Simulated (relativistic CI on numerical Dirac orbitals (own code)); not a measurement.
## Sensitivity of the levels of Og LXXVI to α and to the nuclear radius

Method of calculation: Dirac-Coulomb-Breit CI, KLI orbitals optimised for each configuration, derivatives by finite differences, unscaled Slater integrals, QED left out (own radial code, finite nucleus).

Configurations in the expansion (outside the closed core [Ar] 3d10): 4s2 4p6 4d7, 4s2 4p6 4d6 4f, 4s2 4p5 4d8, 4s2 4p4 4d9, 4s 4p6 4d8, 4s2 4p6 4d6 5s, 4p6 4d9, 4s 4p5 4d9. Levels of other configurations are missing.

With x = (α/α₀)² − 1 an excitation energy changes as ω = ω₀ + qx; K = 2q/ω₀ is the relative enhancement. Terms are leading LS components, so labels can repeat. The field-shift factor is F = δν/δ⟨r²⟩ for the transition from the lowest level.

Lowest level 4s2 4p6 4d7 4F_9/2.

```tsv
Level	ω₀ (cm⁻¹)	q (cm⁻¹)	F (GHz/fm²)
4s2 4p6 4d7 2P_3/2	75712	7883	-5.79
4s2 4p6 4d7 2D_5/2	127891	11540	9.04
4s2 4p6 4d7 4F_7/2	1586105	1.697e+06	791
4s2 4p6 4d7 4F_9/2	1626032	1.691e+06	794
4s2 4p6 4d7 4P_3/2	1645800	1.702e+06	796
4s2 4p6 4d7 4P_5/2	1663552	1.704e+06	794
4s2 4p6 4d7 2P_1/2	1666080	1.702e+06	780
4s2 4p6 4d7 2H_11/2	1681824	1.687e+06	803
4s2 4p6 4d7 2F_7/2	1727478	1.698e+06	800
4s2 4p6 4d7 2F_5/2	1742513	1.697e+06	801
4s2 4p6 4d7 2D_3/2	1859890	1.705e+06	811
4s2 4p6 4d6 4f 4G°_9/2	3212319	22340	994
4s2 4p6 4d7 4F_5/2	3214128	3.395e+06	1580
4s2 4p6 4d7 4P_3/2	3241927	3.4e+06	1580
4s2 4p6 4d6 4f 4H°_11/2	3258834	23830	1000
4s2 4p6 4d6 4f 4F°_7/2	3259787	29640	1000
4s2 4p6 4d7 2H_9/2	3274907	3.387e+06	1590
4s2 4p6 4d7 4P_1/2	3277520	3.4e+06	1570
4s2 4p6 4d6 4f 4D°_5/2	3283340	29270	1000
4s2 4p6 4d7 2G_7/2	3285662	3.389e+06	1580
4s2 4p6 4d6 4f 4D°_3/2	3290142	27820	1000
4s2 4p6 4d6 4f 4D°_1/2	3292811	31030	1000
4s2 4p6 4d6 4f 2I°_13/2	3312999	14090	1000
```

At this charge energies of transitions that change n are usually good to better than 1 %, and those within a shell (Δn = 0) to a few per cent.

Problem. Which transition from the lowest level has the largest |K|?

Solution. 4s2 4p6 4d7 4F_7/2 at 1586105 cm⁻¹, K = 2.14.
